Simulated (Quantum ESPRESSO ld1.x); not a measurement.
Species: Rn III. Configuration: [Xe] 4f14 5d9.5 6s2 6p4 7p0.5 (fractional occupations, a model configuration). All-electron calculation, scalar-relativistic Kohn-Sham, exchange-only LDA, spin-polarised, spherical densities, point nucleus; open shells are filled with parallel spins first. Program: ld1.x of Quantum ESPRESSO 7.5.

Unscreened Slater integrals over Kohn-Sham orbitals (eV). They are taken over the spin-up orbitals. Empty in this configuration: 6d, 7s.

integral,value
"F0(7p,7p)",4.7676
"F2(7p,7p)",2.6410
"F0(7p,6d)",5.4981
"F2(7p,6d)",2.3703
"G1(7p,6d)",1.4871
"G3(7p,6d)",1.1487
"F0(7p,7s)",5.2174
"G1(7p,7s)",2.9920
"F0(7p,6p)",5.9070
"F2(7p,6p)",1.6818
"G0(7p,6p)",0.32282
"G2(7p,6p)",0.45823
"F0(6d,6d)",7.3153
"F2(6d,6d)",3.9276
"F4(6d,6d)",2.6305
"F0(6d,7s)",6.4513
"G2(6d,7s)",2.5698
"F0(6d,6p)",8.5458
"F2(6d,6p)",3.9622
"G1(6d,6p)",4.0937
"G3(6d,6p)",2.5870
"F0(7s,7s)",5.9404
"F0(7s,6p)",7.1368
"G1(7s,6p)",0.83487
"F0(6p,6p)",11.189
"F2(6p,6p)",6.1341

Derived for the open shells (J is the average intra-shell exchange parameter used in DFT+U). 6p: J = F2/5 = 1.227 eV. 7p: J = F2/5 = 0.5282 eV.

Timing: the calculation behind this took 1.4 s (wall time) on one thread (processor not recorded).
